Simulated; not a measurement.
Input and output for 1-ethyl-3-methylimidazolium tris(triflyl)methide, `CCn1cc[n+](C)c1.O=S(=O)([C-](S(=O)(=O)C(F)(F)F)S(=O)(=O)C(F)(F)F)C(F)(F)F`.

```yaml
crystal:
  periodic: [false, false, false]
  atoms:
    - {symbol: C, position_ang: [4.052812, 1.862253, 1.693920]}
    - {symbol: C, position_ang: [3.012085, 0.810922, 1.349162]}
    - {symbol: N, position_ang: [1.692580, 1.114694, 1.917981]}
    - {symbol: C, position_ang: [1.190338, 0.643162, 3.110241]}
    - {symbol: C, position_ang: [-0.088515, 1.116497, 3.219751]}
    - {symbol: N, position_ang: [-0.336869, 1.875159, 2.098428]}
    - {symbol: C, position_ang: [-1.650674, 2.344593, 1.670587]}
    - {symbol: C, position_ang: [0.746587, 1.847729, 1.317759]}
    - {symbol: H, position_ang: [5.018630, 1.579297, 1.250370]}
    - {symbol: H, position_ang: [4.189852, 1.956543, 2.782183]}
    - {symbol: H, position_ang: [3.772527, 2.847642, 1.291272]}
    - {symbol: H, position_ang: [2.861888, 0.706470, 0.263798]}
    - {symbol: H, position_ang: [3.290243, -0.181591, 1.732723]}
    - {symbol: H, position_ang: [1.775229, 0.006871, 3.769412]}
    - {symbol: H, position_ang: [-0.845439, 0.957302, 3.983188]}
    - {symbol: H, position_ang: [-2.149879, 1.538416, 1.107411]}
    - {symbol: H, position_ang: [-1.526136, 3.218192, 1.018445]}
    - {symbol: H, position_ang: [-2.231219, 2.631224, 2.556089]}
    - {symbol: H, position_ang: [0.817714, 2.259931, 0.313677]}
    - {symbol: O, position_ang: [-3.582204, -1.095264, -2.479206]}
    - {symbol: S, position_ang: [-2.761083, -0.743623, -1.320764]}
    - {symbol: O, position_ang: [-2.875150, 0.579814, -0.694255]}
    - {symbol: C, position_ang: [-1.135712, -1.150648, -1.734356]}
    - {symbol: S, position_ang: [0.103659, -0.688562, -0.665680]}
    - {symbol: O, position_ang: [-0.551178, -0.496954, 0.650335]}
    - {symbol: O, position_ang: [1.045909, 0.346105, -1.137992]}
    - {symbol: C, position_ang: [1.231483, -2.190111, -0.355007]}
    - {symbol: F, position_ang: [0.615942, -3.328637, -0.609314]}
    - {symbol: F, position_ang: [1.535900, -2.141926, 0.957125]}
    - {symbol: F, position_ang: [2.360229, -2.103419, -1.032946]}
    - {symbol: S, position_ang: [-0.722855, -1.812410, -3.276087]}
    - {symbol: O, position_ang: [-1.556851, -2.937588, -3.675619]}
    - {symbol: O, position_ang: [0.745650, -1.900897, -3.245816]}
    - {symbol: C, position_ang: [-1.097304, -0.444492, -4.536397]}
    - {symbol: F, position_ang: [-1.127568, 0.745946, -3.938722]}
    - {symbol: F, position_ang: [-2.255577, -0.666390, -5.133706]}
    - {symbol: F, position_ang: [-0.125472, -0.447919, -5.444429]}
    - {symbol: C, position_ang: [-3.261173, -1.952016, 0.062964]}
    - {symbol: F, position_ang: [-4.459320, -2.443220, -0.228711]}
    - {symbol: F, position_ang: [-2.390825, -2.950277, 0.163706]}
    - {symbol: F, position_ang: [-3.328236, -1.312786, 1.228459]}
basis:
  gaussian: {orbitals: "6-31G*", fitting: {mean_field: def2-universal-jkfit}}
hamiltonian: {xc: {name: r2SCANh}, pseudopotentials: {relativity: scalar}}
scf: {omitted_lower_state_checks: [starts]}
output: {forces: true}
```

```sh
$ dft run in.yaml --threads 2 --pin off --events-out ev --progress --plain --max-ram 32768MiB --backend cuda --devices 0, --max-vram 18GiB
```

Shortened log:

```
Functional definition: r2SCANh
  name "r2SCANh"
  cite "Bursch, Neugebauer, Ehlert & Grimme, J. Chem. Phys. 156, 134105 (2022) doi:10.1063/5.0086040"
  cite "Furness, Kaplan, Ning, Perdew & Sun, J. Phys. Chem. Lett. 11, 8208 (2020) doi:10.1021/acs.jpclett.0c02405"
  cite "Furness, Kaplan, Ning, Perdew & Sun, J. Phys. Chem. Lett. 11, 9248 (2020) doi:10.1021/acs.jpclett.0c03077"
  parent r2scan
  parameter a = 0.1
  parameter k0 = 0.174
  parameter k1 = 0.065
  parameter a1 = 4.9479
  exchange = (1 - a)*r2scan_x(k0 = k0, k1 = k1, a1 = a1) + a*exact_x
  correlation = r2scan_c
these checks for a lower state are left out or cut short: starts
2641 factors; integrals over basis functions are off by at most 5.1e-2 eV
mean field evaluation 1: about -82809.8122 eV, gradient 1.4e2 eV
mean field evaluation 2: about -82682.2294 eV, gradient 3.0e2 eV
mean field evaluation 4: about -82843.4531 eV, gradient 2.1e1 eV
mean field evaluation 8: about -82844.4123 eV, gradient 2.3e-1 eV
mean field evaluation 16: about -82844.4361 eV, gradient 7.8e-4 eV
mean field -82844.43605715 eV, -3044.4768711246 hartree, gradient 1.8e-5 eV, S^2 0.000000; 0 other end points of the search recorded, 0 dependent functions left out
the calculation of the forces begins
reference -82844.43606783 eV, -3044.4768715171 hartree; 131, 131 occupied and 353, 353 virtual orbitals, 2641 factors
Total energy: -82844.43606783 eV, -3044.4768715171 hartree
Relativity: scalar
Atom 0 force     0.143409     0.190759     0.076990 eV/Å
Atom 1 force     0.041651    -0.295653    -0.213632 eV/Å
Atom 2 force    -0.177069     0.098018    -0.002398 eV/Å
Atom 3 force    -0.156197     0.008602     0.136512 eV/Å
Atom 4 force     0.115795    -0.132928     0.103299 eV/Å
Atom 5 force     0.225736    -0.034969    -0.005232 eV/Å
Atom 6 force    -0.262325     0.036215    -0.145806 eV/Å
Atom 7 force     0.011607     0.015239    -0.054576 eV/Å
Atom 8 force    -0.209982     0.044598     0.087788 eV/Å
Atom 9 force    -0.041997    -0.022200    -0.232555 eV/Å
Atom 10 force     0.050123    -0.215231     0.091527 eV/Å
Atom 11 force     0.049703     0.048259     0.270241 eV/Å
Atom 12 force    -0.071404     0.240929    -0.074037 eV/Å
Atom 13 force    -0.167288     0.212695    -0.212448 eV/Å
Atom 14 force     0.231350     0.062175    -0.246116 eV/Å
Atom 15 force     0.139715     0.217873     0.188542 eV/Å
Atom 16 force    -0.008819    -0.190886     0.165252 eV/Å
Atom 17 force     0.157035    -0.062536    -0.188980 eV/Å
Atom 18 force    -0.027350    -0.136332     0.349433 eV/Å
Atom 19 force     0.148124     0.133457     0.190262 eV/Å
Atom 20 force    -0.207042    -0.209232     0.102765 eV/Å
Atom 21 force     0.002183    -0.169803    -0.131626 eV/Å
Atom 22 force    -0.016788     0.059441    -0.080215 eV/Å
Atom 23 force     0.124164    -0.195662     0.353157 eV/Å
Atom 24 force     0.144780    -0.022217    -0.386660 eV/Å
Atom 25 force    -0.168202    -0.139532     0.097632 eV/Å
Atom 26 force    -0.100361     0.279771     0.037681 eV/Å
Atom 27 force    -0.063753    -0.050099    -0.021359 eV/Å
Atom 28 force    -0.004944     0.011199    -0.034026 eV/Å
Atom 29 force     0.017634     0.017479    -0.056934 eV/Å
Atom 30 force     0.110378     0.179875    -0.232300 eV/Å
Atom 31 force     0.145156     0.107784     0.070737 eV/Å
Atom 32 force    -0.313011    -0.046493     0.031696 eV/Å
Atom 33 force     0.027586    -0.180463     0.113930 eV/Å
Atom 34 force     0.016992    -0.009552     0.050457 eV/Å
Atom 35 force    -0.025891    -0.019854     0.026251 eV/Å
Atom 36 force     0.021678    -0.024026    -0.011392 eV/Å
Atom 37 force     0.071624     0.139894    -0.136191 eV/Å
Atom 38 force    -0.029877     0.013890    -0.020020 eV/Å
Atom 39 force     0.035858     0.004913    -0.038540 eV/Å
Atom 40 force     0.020022     0.034603    -0.019109 eV/Å
Dipole moment:     1.407041     1.687585     2.703895 e Å
Checks for a lower state left out: starts
```

Run time 18 s (2 threads of AMD EPYC 7R13 on a shared host and a share (18 GiB) of an NVIDIA H100 80GB HBM3), peak host memory 1.6 GiB.

The 6-31G sets use Cartesian d functions.
